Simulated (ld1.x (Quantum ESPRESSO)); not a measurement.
**Pseudopotential generation for thulium (Tm): PAW, PBE, fully relativistic.**

```json
{
  "Element": "Tm (Z = 69)",
  "Generator": "ld1.x (Quantum ESPRESSO) 7.5",
  "Type": "PAW",
  "Functional": "PBE",
  "Relativity": "fully relativistic",
  "Frozen core": "[Xe]",
  "Valence charge": "15",
  "Reference configuration": "4f13 5d0 6s2 6p0",
  "Partial waves": "6s (bound): rcut 2.30, rcutus 2.70 bohr; 6s channel at 1.75 Ry: rcut 2.30, rcutus 2.70 bohr; 6p (bound, empty): rcut 3.05, rcutus 3.75 bohr; 6p channel at 0.8 Ry: rcut 3.05, rcutus 3.75 bohr; 5d (bound, empty): rcut 3.90, rcutus 4.15 bohr; 5d channel at 1.35 Ry: rcut 3.90, rcutus 4.15 bohr; 4f (bound): rcut 0.65, rcutus 0.85 bohr; 4f channel at 3.65 Ry: rcut 0.65, rcutus 0.85 bohr",
  "Local potential": "all-electron potential smoothed inside 4.05 bohr (lloc = -1)",
  "Core correction": "Bessel-smoothed model core inside 0.50 bohr",
  "Augmentation charge": "PSQ, inside the norm-conserving radii"
}
```

Open shells are filled in proportion to 2j + 1 (rel_dist='average').

(1) Is a potential produced?

Answers

(1) No. ld1.x (Quantum ESPRESSO) 7.5 stopped with "find_q: too many iterations": no Bessel wave vectors were found for the pseudised augmentation function at its matching radius.

The run behind this lasted 0.3 s of wall time on one thread (processor not recorded).
